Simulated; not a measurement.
Reactions of `FC[CH](Cl)[GeH3]`.

Gas-phase electronic energies from the program, PBE0-D4/def2-TZVP geometries. CCSD(T)/CBS adds triple-zeta CCSD(T) − MP2 to the extrapolated MP2 energy (def2 sets, frozen cores). This one scheme is used for every species. DFT in def2-TZVPP. def2 core potentials past Kr. For Br, Ge, I outer-core shells are correlated without core-valence functions, which leaves a few kJ/mol of doubt a bond. Scalar relativity is left out up to krypton. One conformer a species, not always the lowest.

| reaction | PBE-D4 (eV) |
| --- | --- |
| `FC[CH](Cl)[GeH3]` + HI → `FCI` + `Cl[CH2][GeH3]` | 0.18 |
| `FC[CH](Cl)[GeH3]` + `[NH2][GeH2][F]` → `[F][GeH2][NH][GeH3]` + `FCCCl` | -0.22 |
| `FC[CH](Cl)[GeH3]` + `[SiH3][SiH2]S` → `[SiH3][SiH2][S][GeH3]` + `FCCCl` | -0.77 |
| `FC[CH](Cl)[GeH3]` + `C=C[SiH2]S` → `C=C[SiH2][S][GeH3]` + `FCCCl` | -0.76 |
| `FC[CH](Cl)[GeH3]` + HBr → `Cl[CH]([GeH3])Br` + `CF` | 0.37 |
| `FC[CH](Cl)[GeH3]` + `CO[SiH2]N` → `CO[SiH2][NH][GeH3]` + `FCCCl` | -0.22 |
| `FC[CH](Cl)[GeH3]` + `C=C(C)F` → `C/C(F)=[CH]/[GeH3]` + `FCCCl` | -0.13 |
| `FC[CH](Cl)[GeH3]` + `BO` → `BOCF` + `Cl[CH2][GeH3]` | 0.28 |
| `FC[CH](Cl)[GeH3]` + `BO` → `B[O][GeH3]` + `FCCCl` | -0.37 |

Q: Give the CCSD(T)/CBS values in the same order. (An estimate is asked.)

A: The calculation gave: 0.24, -0.29, -0.74, -0.74, 0.39, -0.28, -0.14, 0.31, -0.42 eV.

Largest T1 diagnostic: 0.014, for `BO`.

Wall-clock times of runs on species here (2 to 14 atoms): PBE-D4/def2-TZVPP single point (21 runs), 0.4 to 9 s each on 2 to 4 threads, plus one NVIDIA H100 GPU for 2 of the runs; PBE0-D4/def2-TZVP vibrational analysis (16 runs), 3.5 s to 3.8 min each on 2 to 4 threads, plus one NVIDIA H100 GPU for 2 of the runs. They ran on various AMD EPYC and Arm Neoverse processors (where recorded). Some hosts and some GPUs were shared, and the program was a development build.
